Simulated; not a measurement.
Coupled-cluster diagnostics for Si₅Mo₂⁺.

Geometry of the doublet (r2SCAN-D4/def2-SVP):

```xyz
7

Mo    0.579   -1.044    0.714
Mo   -1.547   -1.630    0.253
Si    1.723   -0.371   -1.371
Si   -1.380    0.682    0.725
Si    0.610    1.178    1.797
Si    0.600    1.610   -0.577
Si   -0.585   -0.425   -1.541
```

In the def2 sets Mo takes a core potential; there is no spin–orbit coupling. Correlated methods freeze 25 core orbitals; core or outer-core shells of Mo are correlated, in sets that lack core-valence functions. The structure comes from a short search, and lower isomers may exist.

Geometry of the charge 1 quartet (r2SCAN-D4/def2-SVP):

| atom | x (Å) | y (Å) | z (Å) |
| --- | --- | --- | --- |
| Mo1 | -0.536 | 0.279 | -1.404 |
| Mo2 | -1.779 | 0.870 | 0.383 |
| Si3 | 0.673 | 1.984 | -0.266 |
| Si4 | -0.829 | -1.361 | 0.655 |
| Si5 | 0.512 | -1.970 | -1.204 |
| Si6 | 1.643 | -0.396 | 0.088 |
| Si7 | 0.316 | 0.595 | 1.748 |

Problem. Estimate the CCSD(T) correlation energy, the shares of MP2 and (T), T1 and the reference's ⟨S²⟩ for: charge 1, doublet, own geometry in def2-SVP; charge 1, quartet, own geometry in def2-SVP; and the rough time on 4 threads of Arm Neoverse N1 on a shared host.

Solution. 
```json
{"state": "charge 1, doublet, own geometry", "basis": "def2-SVP", "correlation (eV)": "-34.240", "MP2 share (%)": "88.1", "(T) share (%)": "8.6", "T1": "0.112", "⟨S²⟩ (pure)": "4.64 (0.75)", "wall time": "6.2 min", "remarks": "large T1, spin-contaminated"}
{"state": "charge 1, quartet, own geometry", "basis": "def2-SVP", "correlation (eV)": "-33.599", "MP2 share (%)": "89.9", "(T) share (%)": "8.3", "T1": "0.098", "⟨S²⟩ (pure)": "6.89 (3.75)", "wall time": "6.7 min", "remarks": "large T1, spin-contaminated"}
```
Customary marks for T1 are 0.02 (closed shells), 0.045 (open shells) and about 0.05 (3d metals). T1 exceeds 0.02 in 2 of 2 rows and 0.045 in 2; the higher it lies, the less the single-reference result can be trusted.
